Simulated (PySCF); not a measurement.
## A survey of 31P NMR shifts

[PySCF 2.14.0 with density-fitted response routines: GIAO PBE0/pcSseg-1 shieldings; GFN2-xTB structure; non-relativistic Hamiltonian; one conformer; rapidly exchanging positions averaged; in vacuum]

Shieldings were converted by a linear fit to measured shifts: 31P: δ = 270.09 − 0.828σ (rms 18.1 ppm, 64 shifts vs H3PO4, solution or neat liquid). A few per cent of atoms miss by over 2 rms, more outside the fitted compound classes.

Question: Give the 31P shifts of `CP(C)/P=C\C(C)(C)C`, `CC(C)=PCCP(C)C`, `C#C[P@@H](=S)C#CP(C)C=C`.

Answer: 
| compound | environment | δ (ppm) |
| --- | --- | --- |
| [CH3:1][P:2]([CH3:3])/[P:4]=[CH:5]\[C:6]([CH3:7])([CH3:8])[CH3:9] | P4: phosphorus bonded to C, P | 273.6 |
| [CH3:1][P:2]([CH3:3])/[P:4]=[CH:5]\[C:6]([CH3:7])([CH3:8])[CH3:9] | P2: phosphorus bonded to 2 C, P | -73.4 |
| [CH3:1][C:2]([CH3:3])=[P:4][CH2:5][CH2:6][P:7]([CH3:8])[CH3:9] | P4: phosphorus bonded to 2 C | 224.1 |
| [CH3:1][C:2]([CH3:3])=[P:4][CH2:5][CH2:6][P:7]([CH3:8])[CH3:9] | P7: phosphorus bonded to 3 C | -49.4 |
| [CH:1]#[C:2][P@@H:3](=[S:4])[C:5]#[C:6][P:7]([CH3:8])[CH:9]=[CH2:10] | P7: phosphorus bonded to 3 C | -50.3 |
| [CH:1]#[C:2][P@@H:3](=[S:4])[C:5]#[C:6][P:7]([CH3:8])[CH:9]=[CH2:10] | P3: phosphorus bonded to 2 C, S, H | -50.7 |

Question: Match the shifts 310.6, 172.2, 152.5, -78.8, -235.9 ppm to `C[P@@]1(=N)C[C@H]1[SiH3]`, `CC1=CS[SiH2][Si@@]1([SiH3])P`, `CC(C)(C)c1pc(Cl)cs1`, `[SiH3]/C=P/c1cccnc1`, `C#Cc1cpc([SiH3])n1C`.

Answer: 310.6: [SiH3]/C=P/c1cccnc1 (phosphorus bonded to 2 C); 172.2: CC(C)(C)c1pc(Cl)cs1 (phosphorus bonded to 2 C, in a 5-membered ring); 152.5: C#Cc1cpc([SiH3])n1C (phosphorus bonded to 2 C, in a 5-membered ring); -78.8: C[P@@]1(=N)C[C@H]1[SiH3] (phosphorus bonded to 3 C, N, in a 3-membered ring); -235.9: CC1=CS[SiH2][Si@@]1([SiH3])P (phosphorus bonded to Si, 2 H).

Timing: 8 timed runs behind this (PBE0/pcSseg-1 NMR shielding; inputs of 16 to 25 atoms) took 27 s to 1.9 min of wall time each (median 83 s), on one thread of various AMD EPYC, Arm Neoverse and Intel Xeon processors (where recorded). Some hosts were shared, so the times are rough.
